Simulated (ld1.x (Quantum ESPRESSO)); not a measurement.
# Re: PAW pseudisation with PBEsol, non-relativistic reference atom.

```json
{"Element": "rhenium (Re)", "Generator": "ld1.x (Quantum ESPRESSO) 7.5", "Type": "PAW", "Functional": "PBEsol", "Relativity": "non-relativistic", "Frozen core": "[Kr] 4d10 4f14 5s2", "Valence charge": "13", "Reference configuration": "5p6 5d5 6s1.5 6p0 (charge +0.5)", "Partial waves": "6s (bound): rcut 2.85, rcutus 3.35 bohr; 6s channel at 3.35 Ry: rcut 2.85, rcutus 3.35 bohr; 5p (bound): rcut 1.75, rcutus 2.20 bohr; 6p (bound, empty): rcut 1.75, rcutus 2.20 bohr; 5d (bound): rc 0.65 bohr; 5d channel at 3.25 Ry: rc 0.65 bohr", "Local potential": "all-electron potential smoothed inside 3.10 bohr (lloc = -2)", "Core correction": "a·sin(br)/r model core inside 0.55 bohr", "Augmentation charge": "PSQ, radius 0.70 bohr"}
```

(1) Does this generation succeed?

## Answers

(1) No. ld1.x (Quantum ESPRESSO) 7.5 stopped with "invmat: error in DGETRF": a PAW channel has rcut = rcutus, so it is not pseudised and its block of the matrix B = ⟨φ|χ⟩ is zero.

Timing: the calculation behind this lasted 0.07 s of wall time on one thread (processor not recorded).
